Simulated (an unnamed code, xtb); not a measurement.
## CH2BOZn: which of two isomers lies lower

We compare a, `O=B[CH][ZnH]`, a doublet, with b, the doublet with the links of `O=B[CH2][Zn]`. Both are isolated molecules in the gas phase, relaxed with PBE0-D3(BJ)/def2-SVP; the shapes shown needn't be the lowest conformers.

a (Å):

```csv
atom,x (Å),y (Å),z (Å)
C,-1.4179,-2.5369,-1.5469
B,-2.2871,-2.2793,-2.7382
O,-3.0367,-2.0410,-3.6623
Zn,-1.8892,-2.0163,0.2579
H,-0.4658,-3.0516,-1.7373
H,-2.2476,-1.6103,1.6961
```

b (Å):

```json
{"atom": "C", "x (Å)": "0.4666", "y (Å)": "0.3783", "z (Å)": "-0.0332"}
{"atom": "B", "x (Å)": "0.9477", "y (Å)": "-0.8160", "z (Å)": "-0.8245"}
{"atom": "O", "x (Å)": "1.2591", "y (Å)": "-1.7965", "z (Å)": "-1.4637"}
{"atom": "Zn", "x (Å)": "-1.5629", "y (Å)": "0.2592", "z (Å)": "0.1487"}
{"atom": "H", "x (Å)": "0.6793", "y (Å)": "1.3326", "z (Å)": "-0.5396"}
{"atom": "H", "x (Å)": "0.8714", "y (Å)": "0.3960", "z (Å)": "0.9906"}
```

Quicker runs give these differences E(b) − E(a): GFN2-xTB −125.5 kJ/mol; HF/STO-3G −192.2 kJ/mol (at GFN2-xTB geometries); r2SCAN-D4/def2-SVP −73.1 kJ/mol (at GFN2-xTB geometries).

Question: Estimate E(b) − E(a) at the level CCSD(T)/def2-SVP + ΔMP2/def2-TZVPP.

Answer: Calculated at CCSD(T)/def2-SVP + ΔMP2/def2-TZVPP: E(b) − E(a) = −98.9 kJ/mol, so structure b lies lower.

Level by level:

```tsv
level	geometry	E(b) − E(a) (kJ/mol)	departure from the last row (kJ/mol)	job, with rough time for the two
GFN2-xTB	GFN2-xTB	−125.5	−26.6	optimisation
HF/STO-3G	GFN2-xTB	−192.2	−93.3	single point, 9.9 s
r2SCAN-D4/def2-SVP	GFN2-xTB	−73.1	+25.8	single point, 4.3 s
PBE0-D3(BJ)/def2-SVP	PBE0-D3(BJ)/def2-SVP	−101.7	−2.8	optimisation, 44 s
HF/def2-SVP	PBE0-D3(BJ)/def2-SVP	−87.0	+11.9	part of the CCSD(T) run
MP2/def2-SVP	PBE0-D3(BJ)/def2-SVP	−106.3	−7.4	part of the CCSD(T) run
CCSD(T)/def2-SVP	PBE0-D3(BJ)/def2-SVP	−98.8	+0.1	single point
CCSD(T)/def2-SVP + ΔMP2/def2-TZVPP	PBE0-D3(BJ)/def2-SVP	−98.9		single point, 32 s
```

As drawn, b has 1 C–H in place of 1 Zn–H.

None of the levels shown reverses the order. The largest departure from CCSD(T)/def2-SVP + ΔMP2/def2-TZVPP is that of HF/STO-3G, 93.3 kJ/mol. The last row adds to CCSD(T) the change of the MP2 difference between the two basis sets, here −0.1 kJ/mol.

With harmonic frequencies from PBE0-D3(BJ)/def2-SVP (ideal gas, rigid rotor, one conformer each, 400 K, 1 atm): the zero-point term adds +14.4 kJ/mol; ΔH is −86.3 and ΔG −83.8 kJ/mol.

Open shells are spin-unrestricted, with notable spin contamination under HF/STO-3G. The correlated steps freeze 8 core orbitals; the last core shell of Zn is correlated, in a basis made for valence electrons. Programs: unnamed code, xtb 6.7.1; the last row on 2 threads of Arm Neoverse V2 on a shared host.
